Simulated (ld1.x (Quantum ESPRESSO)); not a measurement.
# californium (Cf) TM: all-electron and pseudo phase curves

- Element: Cf (Z = 98)
- Generator: ld1.x (Quantum ESPRESSO) 7.5
- Type: norm-conserving Troullier–Martins (Kleinman–Bylander form)
- Functional: PBEsol
- Relativity: scalar-relativistic
- Frozen core: [Xe] 4f14 5d10
- Valence charge: 20
- Reference configuration: 5f10 6s2 6p6 6d0 7s1.75 7p0.25
- Partial waves: 6p (bound): rc 1.80 bohr; 6d (bound, empty): rc 2.50 bohr; 5f (bound): rc 1.10 bohr; 6s (bound): rc 1.90 bohr
- Local potential: the s channel
- Core correction: none

Occupied shells without a wave of their own: 7p, 7s. They enter only through the test configuration that unscreens the potential.

The phase is arctan(r·u′/u) with u = r·R(r), unwrapped; energies in Ry, scanned from -6 to 5 Ry. A pole is an energy at which the radial function vanishes at the test radius. The pseudo phase is shifted by a multiple of π to meet the all-electron one at the reference energy, and phase errors are pseudo minus all-electron; the curves can meet again beyond the range given. Levels narrower than the energy grid can be missing from the lists of poles.

**Question.** For each channel, where are the poles, and over which energies does the pseudopotential scatter like the atom?

**Answer.**

```csv
channel,radius (bohr),reference energy (Ry),"poles, all-electron","poles, pseudo",unbroken range about the reference energy with phases within 0.05 rad,phase error 1 Ry above the reference energy (rad)
s,2.71,-4.18,"-4.11, 3.29","-4.13, 1.98",not even at the reference energy,-0.004
p,2.71,-1.81,-1.48,"-1.51, 4.73",not even at the reference energy,-0.007
d,2.71,-0.08,1.38,1.32,not even at the reference energy,-0.011
f,2.71,-0.34,"-0.23, 4.93","-0.26, 4.77",not even at the reference energy,-0.013
```

A Bessel basis up to 400 Ry misses an occupied level by 0.10 Ry, so cutoffs and ghosts were not judged. The potential misses its own reference levels by up to 1.1 eV, so it is not fit for use.

Phases in the p channel:

```tsv
E (Ry)	all-electron	pseudo
-6.00	1.405	1.404
-5.48	1.395	1.394
-4.96	1.382	1.381
-4.44	1.366	1.365
-3.92	1.343	1.341
-3.40	1.309	1.306
-2.88	1.242	1.235
-2.36	1.013	0.979
-1.84	-1.187	-1.249
-1.32	-1.628	-1.637
-0.80	-1.733	-1.740
-0.28	-1.807	-1.817
0.24	-1.893	-1.913
0.76	-2.029	-2.080
1.28	-2.321	-2.498
1.80	-3.101	-3.550
2.32	-4.000	-4.229
2.84	-4.350	-4.463
3.36	-4.499	-4.573
3.88	-4.580	-4.640
4.40	-4.633	-4.687
4.92	-4.671	-4.726
```

The calculation behind this needed 6 s of wall time on one thread (processor not recorded).
